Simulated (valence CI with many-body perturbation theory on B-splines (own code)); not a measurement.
Level structure of Fr XIV

Method: relativistic CI+MBPT: six valence electrons over a frozen Dirac-Fock core [Xe] 4f14, a basis of 7 s, 7 p, 8 d, 6 f, 4 g, 1 h functions for each j, with the one-electron correlation potential Σ1 (screened to all orders), the two-electron term Σ2, the three-electron term Σ3, Breit, model QED; selected single and double excitations, second order for the rest, scaled by the run's own slope (own B-spline code, finite nucleus).

No measured spectrum was set against this ion. As an estimate, terms of the open shell hold to 2 to 4 % of their energy, and close levels can change places. Core correlation moves these levels by up to 2600 cm⁻¹, and in measured spectra 5 to 20 % of such shifts remained as error; rates that hang on mixing are uncertain with them. Not all symmetries were solved, so the list stops early. Among the levels kept, up to 790 cm⁻¹ of a level comes from second order outside the variational space, and about a tenth of that is noise between levels of different J, which matters for small intervals. Only levels of the ground parity were solved; by the run's estimate the other parity begins above the list, which can be wrong where configurations are misplaced.

Levels 1 to 7 of 7, with energies above the lowest level, (5d3/2^4 5d5/2^2) J=4. "Leading %" is the weight of the configuration and term that name the level; weights of strongly mixed levels are sums over their largest components and can fall short. In the jj column 3d3/2^4 stands for four electrons in 3d with j = 3/2. Lifetimes count E1, E2, E3, M1 and M2 decay at the calculated energies, and are blank where another channel may lead or the interval is too uncertain; long ones can be off by a factor of two.

```
No.  Configuration  Term  J  E (cm⁻¹)  Leading %  Lifetime              Leading jj  Second component
  1            5d⁶    ⁵D  4       0.0         47            5d3/2^4 5d5/2^2 (88 %)       34 % 5d⁶ ³F
  2            5d⁶    ³P  2     10233         41     764 s  5d3/2^4 5d5/2^2 (90 %)       23 % 5d⁶ ⁵D
  3            5d⁶    ³P  0     29405         41    10.3 s  5d3/2^4 5d5/2^2 (72 %)       34 % 5d⁶ ⁵D
  4            5d⁶    ⁵D  3     35643         75    771 μs  5d3/2^3 5d5/2^3 (90 %)       15 % 5d⁶ ³F
  5            5d⁶    ⁵D  4     42178         35    655 μs  5d3/2^3 5d5/2^3 (87 %)       24 % 5d⁶ ³H
  6            5d⁶    ⁵D  1     42189         60    780 μs  5d3/2^3 5d5/2^3 (91 %)       26 % 5d⁶ ³P
  7            5d⁶    ³G  5     53298         57   2.89 ms  5d3/2^3 5d5/2^3 (99 %)       41 % 5d⁶ ³H
```

The ionisation energy to 5d⁵ ⁴P5/2 of the next ion comes out as 270.22 eV (NIST: 269 ± 3 eV (theoretical)). All 7 levels together are meant to be complete up to 54287 cm⁻¹.

Timing: the run behind this took 46 min on one thread of Intel Xeon at 2.3 GHz. The host was shared, so the time is rough.
